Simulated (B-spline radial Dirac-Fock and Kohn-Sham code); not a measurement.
# Scattering functions of Fe⁶⁺

System: the Fe⁶⁺ ion in the configuration [Ar] 3d2, inside a Watson sphere of charge -6 and radius 3 Å (a model of the Madelung potential; inside it an electron's potential energy is raised by 28.8 eV).

These are calculated numbers from a radial atomic solver; the model is relativistic Hartree-Fock (Dirac-Fock) wave functions, averaged over the configuration. f₀ is the Fourier transform of the spherical electron density, S the Waller-Hartree incoherent function, and s = sin θ/λ.

| s (Å⁻¹) | f₀ | S |
| --- | --- | --- |
| 0 | 20.000 | 0.000 |
| 0.08 | 19.630 | 0.388 |
| 0.1 | 19.427 | 0.598 |
| 0.12 | 19.185 | 0.847 |
| 0.15 | 18.751 | 1.284 |
| 0.18 | 18.245 | 1.783 |
| 0.22 | 17.478 | 2.517 |
| 0.26 | 16.633 | 3.298 |
| 0.32 | 15.288 | 4.491 |
| 0.38 | 13.930 | 5.644 |
| 0.46 | 12.229 | 7.054 |
| 0.56 | 10.423 | 8.571 |
| 0.67 | 8.916 | 9.942 |
| 0.81 | 7.625 | 11.308 |
| 0.99 | 6.612 | 12.617 |
| 1.19 | 5.837 | 13.727 |
| 1.44 | 4.975 | 14.853 |
| 1.74 | 3.984 | 15.936 |
| 2.11 | 2.963 | 16.915 |
| 2.55 | 2.144 | 17.680 |
| 3.08 | 1.606 | 18.255 |
| 3.73 | 1.293 | 18.714 |
| 4.5 | 1.095 | 19.097 |

f₀ starts at the number of electrons, 20, and has fallen to half at s ≈ 0.59 Å⁻¹. The sum of ⟨r²⟩ over the electrons is 7.969 bohr².
